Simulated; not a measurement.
`CC(=S)[SiH](F)Cl` + NH₃ → `N[SiH](F)Cl` + `CC=S` at 700 K and 1 bar (ligand exchange at the Si–C bond).

Program: an electronic-structure code. Geometries: PBE0-D4/def2-TZVP. ΔE: electronic, gas phase. CBS: MP2 limit from def2 TZ/QZ plus the TZ coupled-cluster correction, frozen cores. This one scheme is used for every species. Each species was taken in one conformer, which may not be the lowest.

| species | CCSD(T)/CBS energy (Eh) | H − E (kJ/mol) | S (J/(mol·K)) |
| --- | --- | --- | --- |
| `CC(=S)[SiH](F)Cl` | -1325.04179 | 235.8 | 508.7 |
| NH₃ | -56.50880 | 116.9 | 226.5 |
| `N[SiH](F)Cl` | -905.31614 | 164.0 | 405.3 |
| `CC=S` | -476.26007 | 186.0 | 338.2 |

H − E and S are ideal-gas, rigid-rotor, harmonic terms from PBE0-D4/def2-TZVP, for one conformer and one mirror image of each species. 1 Eh = 2625.50 kJ/mol, R = 8.31446 J/(mol·K).

By hand: ΔE, ΔH, ΔS and ΔG.

ΔE = (-905.31614) + (-476.26007) − (-1325.04179) − (-56.50880) = -0.02562 Eh = -67.3 kJ/mol. Δ(H − E) = 164.0 + 186.0 − 235.8 − 116.9 = -2.7, so ΔH = -70.0 kJ/mol. ΔS = 405.3 + 338.2 − 508.7 − 226.5 = 8.3 J/(mol·K). ΔG = -70.0 − 700 × (8.3)/1000 = -75.8 kJ/mol.

By hand: the equilibrium constant, and the temperature at which ΔG would vanish if ΔH and ΔS stayed fixed.

log₁₀ K = −ΔG/(RT ln 10) = 5.7. ΔH and −TΔS have one sign here, so there is no such temperature.

The number of gas molecules stays the same, so ΔS is small and ΔH decides. A doubt of 5 kJ/mol in ΔE shifts log₁₀ K by 0.4 here. Other conformers and mirror images would add mixing entropy, several J/(mol·K) or more a flexible species. Modes under 60 cm⁻¹, often nearly free rotors, make the harmonic entropy too high. These are equilibria of isolated gas molecules and say nothing of rates. Largest T1 diagnostic: 0.016 (customary marks: 0.02 for closed shells, 0.045 for open ones).

ΔS is within the doubt of such terms, so its sign, and with it that verdict, could turn.

Wall times of runs on species here (4 to 10 atoms): PBE0-D4/def2-TZVP relaxation (4 runs), 2.4 s to 4.2 min each; PBE0-D4/def2-TZVP vibrational analysis (4 runs), 7.5 s to 8 min each. They ran on 2 to 4 threads of AMD EPYC 7R13 or Arm Neoverse V1 (where recorded). Some hosts were shared, and the program was a development build.
